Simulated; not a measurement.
An input meant for the cluster Y2O2 (charge 0, singlet).

```yaml
crystal:
  periodic: [false, false, false]
  atoms:
    - {symbol: Y, position_ang: [-0.083117, -0.705048, 1.813770]}
    - {symbol: Y, position_ang: [-0.106897, 0.067576, -1.943639]}
    - {symbol: O, position_ang: [-0.611843, 0.520071, 0.110852]}
    - {symbol: O, position_ang: [0.801866, 0.117402, 0.019028]}
basis:
  gaussian: {orbitals: def2-SVP}
hamiltonian: {xc: {name: HF}}
correlation: {method: mp2, frozen_orbitals: {Y: 9}}
scf: {omitted_lower_state_checks: [starts]}
```

```sh
$ dft run in.yaml --threads 4 --pin off --events-out ev --progress --plain --max-ram 3916MiB
```

Output, abridged:

```
Functional definition: HF
  name "HF"
  cite "Fock, Z. Phys. 61, 126 (1930) doi:10.1007/BF01340294"
  parent pbe
  exchange = exact_x
  correlation = 0
these checks for a lower state are left out or cut short: starts
Error: "frozen_orbitals" has no count for O
```

In this input frozen orbitals are typed for one element alone, and the program wants a count for each (the count typed has to fit that element's core, too). The program refused the input.

The calculation behind this (4 atoms in its input) lasted 0.05 s of wall time on 4 threads of Intel Xeon at 2.6 GHz. The host was shared, and the program was a development build.
